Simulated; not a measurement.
`S=BCl` + `BN(C)[SiH3]` → `B=S` + `BN(C)[SiH2]Cl` at 400 K and 1 bar (redistribution).

Program: an electronic-structure code. Geometries: PBE0-D4/def2-TZVP. ΔE: electronic, gas phase. CCSD(T)/CBS is the MP2 limit (def2-TZVPP, def2-QZVPP) plus CCSD(T) − MP2 in def2-TZVPP, frozen cores. This one scheme is used for every species. Each species was taken in one conformer, which may not be the lowest.

```csv
species,CCSD(T)/CBS energy (Eh),H − E (kJ/mol),S (J/(mol·K))
`S=BCl`,-882.40309,32.2,262.9
`BN(C)[SiH3]`,-411.47782,271.1,354.8
`B=S`,-423.17918,46.1,226.1
`BN(C)[SiH2]Cl`,-870.71740,259.7,389.9
```

H − E and S are ideal-gas, rigid-rotor, harmonic terms from PBE0-D4/def2-TZVP, for one conformer and one mirror image of each species. 1 Eh = 2625.50 kJ/mol, R = 8.31446 J/(mol·K).

Task: By hand: ΔE, ΔH, ΔS and ΔG.

Result: ΔE = (-423.17918) + (-870.71740) − (-882.40309) − (-411.47782) = -0.01567 Eh = -41.1 kJ/mol. Δ(H − E) = 46.1 + 259.7 − 32.2 − 271.1 = 2.5, so ΔH = -38.6 kJ/mol. ΔS = 226.1 + 389.9 − 262.9 − 354.8 = -1.7 J/(mol·K). ΔG = -38.6 − 400 × (-1.7)/1000 = -37.9 kJ/mol.

Task: By hand: the equilibrium constant, and the temperature at which ΔG would vanish if ΔH and ΔS stayed fixed.

Result: log₁₀ K = −ΔG/(RT ln 10) = 4.9. ΔG = 0 at ΔH/ΔS = 22706 K, far beyond where these terms or the molecules hold.

The number of gas molecules stays the same, so ΔS is small and ΔH decides. A doubt of 5 kJ/mol in ΔE shifts log₁₀ K by 0.7 here. Other conformers and mirror images would add mixing entropy, several J/(mol·K) or more a flexible species. Modes under 60 cm⁻¹, often nearly free rotors, make the harmonic entropy too high. These are equilibria of isolated gas molecules and say nothing of rates. Largest T1 diagnostic: 0.019 (customary marks: 0.02 for closed shells, 0.045 for open ones).

Wall-clock times of runs on species here (3 to 12 atoms): PBE0-D4/def2-TZVPP single point (4 runs), 0.4 to 4.9 s each; PBE0-D4/def2-TZVP relaxation (4 runs), 2.6 to 52 s each; MP2/def2-QZVPP single point (2 runs), 27 to 41 s each; PBE0-D4/def2-TZVP vibrational analysis (4 runs), 7 s to 3.8 min each. They ran on 2 to 4 threads of AMD EPYC 7R13 or Intel Xeon Platinum 8259CL (where recorded). Some hosts were shared, and the program was a development build.
